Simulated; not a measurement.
`Cl[SiH2][SiH](Cl)Cl` and `F[SiH2][SiH](Cl)Cl` differ in one atom or group.

PBE0-D4/def2-TZVP geometries, multiplicity 1. Each molecule was computed in one conformer, which needn't be the lowest.

```csv
property,`Cl[SiH2][SiH](Cl)Cl`
LUMO energy (ωB97M-V/def2-TZVPP) / eV,0.77
HOMO–LUMO gap (ωB97M-V/def2-TZVPP) / eV,11.03
size of the dipole moment (ωB97M-V/def2-TZVPP) / D,1.00
HOMO energy (B3LYP/def2-TZVPP) / eV,-8.04
zero-point energy (PBE0-D4/def2-TZVP) / kJ/mol,82.6
HOMO energy (PBE0/def2-TZVPP) / eV,-8.24
```

Give the same properties after the change, and the shifts. (Estimate.)

Computed: 
```
                                          property  `F[SiH2][SiH](Cl)Cl`  shift
             LUMO energy (ωB97M-V/def2-TZVPP) / eV                  0.61  -0.16
           HOMO–LUMO gap (ωB97M-V/def2-TZVPP) / eV                 11.00  -0.03
size of the dipole moment (ωB97M-V/def2-TZVPP) / D                  1.01   0.01
               HOMO energy (B3LYP/def2-TZVPP) / eV                 -8.14  -0.10
    zero-point energy (PBE0-D4/def2-TZVP) / kJ/mol                  85.7    3.1
                HOMO energy (PBE0/def2-TZVPP) / eV                 -8.34  -0.10
```

Dipoles are sizes alone; their direction can turn.

B3LYP here is the variant with VWN-RPA as its local correlation; programs differ in this.

Wall-clock times of runs on species here (8 atoms): PBE0-D4/def2-TZVPP single point (2 runs), 2.5 to 2.6 s each; PBE0-D4/def2-TZVP vibrational analysis (2 runs), 85 to 92 s each. They ran on 4 threads of Intel Xeon Platinum 8581C or Intel Xeon at 2.6 GHz. The hosts were shared, so the times are rough. The program was a development build.
